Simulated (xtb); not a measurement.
H$_{4}$Al$_{2}$Br$_{4}$N$_{2}$, singlet, from a rough starting geometry (GFN-xTB shapes and energies of metal compounds can be far from the true ones).

Input for xtb:
```
$ xtb mol.xyz --gfn 2 --opt vtight --json

# file mol.xyz
12

Al     1.40430080     0.05005248    -0.10563226
Al    -1.37303702     0.08283398     0.02678985
N      0.01594702     1.39986560     0.00488439
H      0.01270560     2.10219734    -0.68640501
H      0.08198241     1.95073639     0.89419502
Br     2.65636316    -0.09160998     1.81841857
Br     2.12928942    -0.08274189    -2.24431685
N     -0.08024641    -1.35229110     0.08465343
H     -0.08338400    -2.11476020    -0.64192376
H     -0.01710059    -1.86941289     0.94952833
Br    -2.44714343     0.10995081     2.02443852
Br    -2.31547073     0.02105086    -1.96528214
```

Q: What is the computed HOMO-LUMO gap (GFN2-xTB run with xtb)?

A: 6.30 eV

Q: Estimate the dipole moment that GFN2-xTB returns for this input.

A: 0.08 D

Q: Give the total energy at the end of the optimisation at the level GFN2-xTB.

A: -26.7439 Eh
